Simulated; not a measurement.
`CC(=O)O[Si](F)(Cl)Cl` + `S[SiH2]Cl` → `F[Si](Cl)(Cl)S[SiH2]Cl` + `CC(=O)O`  (ligand exchange at the Si–O bond)

Program: an electronic-structure code. Geometries: PBE0-D4/def2-TZVP. ΔE: electronic, gas phase. CBS: MP2 limit from def2 TZ/QZ plus the TZ coupled-cluster correction, frozen cores. Functionals use def2-TZVPP. B3LYP here is the variant with VWN-RPA as its local correlation; programs differ in this. Each species was taken in one conformer, which may not be the lowest.

```csv
level,ΔE (kJ/mol),difference from CCSD(T)/CBS
PBE-D4,7.3,-17.7
r2SCAN-D4,21.7,-3.3
PBE0-D4,12.2,-12.8
B3LYP-D4,23.1,-1.9
ωB97X-V,24.6,-0.4
ωB97M-V,23.6,-1.4
B2PLYP,30.1,5.1
PBE,12.4,-12.6
r2SCAN,22.6,-2.4
PBE0,16.9,-8.1
B3LYP,31.9,6.9
HF/def2-TZVPP,48.9,23.9
MP2/def2-TZVPP,23.1,-1.9
SCS-MP2/def2-TZVPP,30.2,5.2
CCSD/def2-TZVPP,34.8,9.8
CCSD(T)/def2-TZVPP,30.7,5.7
HF/def2-QZVPP,51.0,26.0
MP2/def2-QZVPP,20.5,-4.5
SCS-MP2/def2-QZVPP,27.8,2.8
HF/CBS(def2),51.3,26.3
MP2/CBS(def2),17.4,-7.6
CCSD/CBS(def2),29.1,4.1
CCSD(T)/CBS,25.0,0
```

Largest T1 diagnostic among the species: 0.015.

From PBE to PBE0 (25 % exact exchange), in def2-TZVPP and without D4, ΔE moves by +4.4 kJ/mol. The D4 term adds −8.8 kJ/mol with B3LYP and −4.7 kJ/mol with PBE0; it sums over pairs of atoms, weighted by their polarisabilities, and B3LYP, whose exchange is more repulsive, gets the larger term.

CCSD(T)/CBS has its own doubt, a few kJ/mol and more with outer-core shells, so smaller differences from it don't rank the levels.

Wall times of runs on species here (6 to 11 atoms): PBE-D4/def2-TZVPP single point (4 runs), 1.1 to 9 s each on 2 threads, plus one NVIDIA H100 GPU for 2 of the runs; PBE0-D4/def2-TZVP vibrational analysis (3 runs), 43 s to 2.8 min each on 2 threads, plus one NVIDIA H100 GPU for one of the runs. The processor was AMD EPYC 7R13 (where recorded). Some hosts and some GPUs were shared, so the times are rough. The program was a development build.
